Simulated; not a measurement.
Total energies of cis-HfMe2(amdMe)2 (C10H24HfN4) from the program at PBE0-D4/def2-TZVP, gas phase (1 Eh = 27.2114 eV = 2625.5 kJ/mol). The reference geometry is relaxed at PBE-D4/def2-SVP.

| state | geometry | energy (Eh) |
| --- | --- | --- |
| charge 0 singlet | reference | -662.14559 |
| charge 1 doublet | reference | -661.88640 |
| charge 1 doublet | relaxed at PBE-D4/def2-SVP | -661.89299 |
| charge -1 doublet | reference | -662.11061 |
| charge -1 doublet | relaxed at PBE-D4/def2-SVP | -662.12075 |
| free Hf atom (triplet) | – | -47.84253 |
| free C atom (triplet) | – | -37.80537 |
| free H atom (doublet) | – | -0.50104 |
| free N atom (quartet) | – | -54.54382 |

In the def2 sets Hf takes a core potential; there is no spin–orbit coupling. Single mean-field runs in def2-TZVP are fitted with def2-universal-jkfit.

Question: Work out the vertical ionisation energy to the doublet.

Answer: E(charge 1 doublet) − E(charge 0 singlet) = -661.88640 − (-662.14559) = 0.25919 Eh = 7.05 eV. For comparison, −ε of the highest occupied level is 5.68 eV at this level, 1.37 eV less.

Question: Work out the vertical electron affinity, to the doublet.

Answer: E(charge 0 singlet) − E(charge -1 doublet) = -662.14559 − (-662.11061) = -0.03498 Eh = -0.95 eV; negative, so the extra electron isn't bound. The basis lacks diffuse functions, which makes affinities too small.

Question: Give the fundamental gap IE − EA, the Mulliken electronegativity (IE + EA)/2 and the hardness (IE − EA)/2.

Answer: From the values in Eh: IE − EA = 0.25919 − (-0.03498) = 0.29417 Eh = 8.00 eV; (IE + EA)/2 = 3.05 eV; (IE − EA)/2 = 4.00 eV. The HOMO–LUMO gap of the same run is 5.40 eV, 2.60 eV smaller than the fundamental gap.

Question: How much does the charge 1 doublet relax, and what is the adiabatic ionisation energy?

Answer: Relaxation: -661.88640 − (-661.89299) = 0.00659 Eh = 0.18 eV. Adiabatic ionisation energy: 0.25260 Eh = 6.87 eV, without zero-point energy. 

Question: How much does the charge -1 doublet relax, and what is the adiabatic electron affinity?

Answer: Relaxation: -662.11061 − (-662.12075) = 0.01014 Eh = 0.28 eV. Adiabatic electron affinity: -0.02484 Eh = -0.68 eV, without zero-point energy. 

Question: What is the binding energy per atom against free atoms?

Answer: Atoms: 1 × (-47.84253) + 10 × (-37.80537) + 24 × (-0.50104) + 4 × (-54.54382) = -656.09647 Eh. Binding: -656.09647 − (-662.14559) = 6.04912 Eh = 164.61 eV, or 4.22 eV for each of 39 atoms (no zero-point energy, no counterpoise term).

At PBE0-D4/def2-TZVP the highest occupied level of the charge -1 doublet lies above zero (up to 2.28 eV). By energy differences it is unbound by 0.95 eV (vertical, to the charge 0 singlet, at PBE0-D4/def2-TZVP) and held by the finite basis. At PBE0-D4/def2-TZVP the highest occupied level of the relaxed charge -1 doublet lies above zero (up to 1.61 eV). By energy differences, losing it releases 0.68 eV (each at its own geometry, to the charge 0 singlet, at PBE0-D4/def2-TZVP).

Run times: 5 timed runs behind this (PBE0-D4/def2-TZVP single point; inputs of 39 atoms) took 8 to 12 s of wall time each (median 11 s), on one NVIDIA H100 GPU, with 2 threads of AMD EPYC 7R13. Launch command: `dft run in.yaml --threads 2 --pin off --events-out ev --progress --plain --max-ram 20480MiB --backend cuda --devices 0, --max-vram 18GiB`. The hosts and some GPUs were shared with other jobs. The program was a development build.
